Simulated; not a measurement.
Calculated with an electronic-structure code (gas phase, PBE0-D4/def2-TZVP geometries, no zero-point term in ΔE). CCSD(T)/CBS adds triple-zeta CCSD(T) − MP2 to the extrapolated MP2 energy (def2 sets, frozen cores). This one scheme is used for every species. Scalar relativity is left out up to krypton. Each species was taken in one conformer, which may not be the lowest.

`[BH2][Zn][S][SiH3]` + CH₄ → `[CH3][Zn][S][SiH3]` + BH₃  (formal exchange of groups at a Zn–B bond)

`[BH2][Zn][S][SiH3]`:

```xyz
9

B     0.469    0.249    2.701
Zn   -0.525    0.539    0.925
S    -1.608    0.870   -0.946
Si   -0.232   -0.278   -2.086
H     0.060    0.695    3.733
H     1.488   -0.376    2.758
H     0.406    0.551   -3.140
H    -0.911   -1.431   -2.730
H     0.854   -0.820   -1.214
```

CH₄:

Cartesian coordinates in Å:
```
C 0.000 0.000 0.000
H -0.913 0.547 0.234
H -0.253 -1.014 -0.307
H 0.638 -0.036 0.883
H 0.528 0.504 -0.809
```

`[CH3][Zn][S][SiH3]`:

Cartesian coordinates in Å:
```
C -2.222 0.563 -1.003
Zn -0.697 0.748 0.168
S 0.998 0.997 1.512
Si 2.151 -0.668 0.865
H -2.485 -0.490 -1.122
H -2.002 0.978 -1.988
H -3.086 1.089 -0.591
H 2.549 -0.553 -0.564
H 1.418 -1.953 1.023
H 3.377 -0.711 1.701
```

BH₃:

Cartesian coordinates in Å:
```
B 0.000 0.000 0.000
H 0.567 -0.773 -0.711
H -0.075 1.150 -0.309
H -0.492 -0.377 1.020
```

```tsv
species	CCSD(T)/CBS(def2) energy (Eh)
`[BH2][Zn][S][SiH3]`	-2493.04733
CH₄	-40.46206
`[CH3][Zn][S][SiH3]`	-2506.95425
BH₃	-26.55200
```

Question: Work out ΔE.

Answer: ΔE = (-2506.95425) + (-26.55200) − (-2493.04733) − (-40.46206) = 0.00314 Eh = +8.2 kJ/mol.

Largest T1 diagnostic among the species: 0.014.

At CCSD(T), def2-SVP lies +4.9 kJ/mol from the extrapolated value and def2-TZVPP −1.5 kJ/mol. From BLYP to BHLYP (50 % exact exchange), in def2-TZVPP and without D4, ΔE moves by −5.6 kJ/mol. Leaving LDA and LC-ωPBE aside and taking each functional with its dispersion term where it has one, the values, not all of them listed here, spread over 12.1 kJ/mol, from B2PLYP to B97M-V.

Wall times of runs on species here (4 to 10 atoms): CCSD(T)/def2-SVP single point (2 runs), 0.2 to 0.3 s each on 2 threads; CCSD(T)/def2-TZVPP single point (2 runs), 0.55 to 0.85 s each on 2 threads; PBE0-D4/def2-TZVPP single point (4 runs), 0.25 to 3.3 s each on 2 to 4 threads; B97M-V/def2-TZVPP single point (4 runs), 1 to 7.5 s each on 2 to 4 threads; PBE0-D4/def2-TZVP relaxation (4 runs), 0.85 to 58 s each on 2 to 4 threads; PBE0-D4/def2-TZVP vibrational analysis (4 runs), 1.7 s to 1.9 min each on 2 to 4 threads. They ran on AMD EPYC 7B13 or Intel Xeon Platinum 8488C (where recorded). Some hosts were shared with other jobs. The program was a development build.
